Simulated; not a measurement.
Input:

Input:
```yaml
crystal:
  periodic: [false, false, false]
  atoms:
    - {symbol: Sn, position_ang: [-0.00000000, -0.00000000, -0.25264832]}
    - {symbol: O, position_ang: [0.00000000, 0.00000000, 1.57905201]}
basis:
  gaussian:
    orbitals: def2-TZVPD
hamiltonian:
  xc: {name: PBE}
magnetization: {spin_polarized: true, initial_magnetization: 2}
```

What final total energy does it print?

-289.37148 Eh (PBE/def2-TZVPD). The basis has 96 functions.

This state (charge 0, triplet) is run at the relaxed geometry of the species with charge 0 and multiplicity 1, and is a spin state other than that species' own.
